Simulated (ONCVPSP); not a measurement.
## PBE ONCV dataset for indium (In), scalar-relativistic all-electron reference.

ONCVPSP 4.0.1 input, shortened (lines: element, Z, core and valence counts, functional; n l f; lmax; l rc ep ncon nbas qcut; lloc lpopt rc5 dvloc0; l nproj debl; icmod fcfact rcfact), PBE, scalar-relativistic:

```
  In 49.00    9    1        4      upf
    1    0    2.00
    2    0    2.00
    2    1    6.00
    3    0    2.00
    3    1    6.00
    3    2   10.00
    4    0    2.00
    4    1    6.00
    4    2   10.00
    5    0    1.00
    2
    0    1.75    0.00    3    6    3.60
    1    1.90    0.03    3    6    3.80
    2    1.50    0.30    4    7    5.50
    4    1    1.45    6.00
    0    3    1.60
    1    1    3.00
    2    2    3.40
    0    0.00    0.00
```

All-electron outer shells of the reference configuration (PBE, scalar-relativistic, ld1.x):

| shell | level (eV) | outermost node (bohr) | outermost maximum (bohr) |
| --- | --- | --- | --- |
| 4d | -36.53 | 0.40 | 0.94 |
| 5s | -23.67 | 1.02 | 2.06 |

(1) Does the generator finish with these settings?

Results:

(1) No. ONCVPSP 4.0.1 stopped with "ERROR pspot: first pseudo wave function has node, program will stop": the optimised pseudo-wave of the first projector has a node, so the radial equation cannot be inverted for a potential. It happened in the s channel.

The ONCVPSP run behind this lasted 0.25 s of wall time on one thread (processor not recorded).
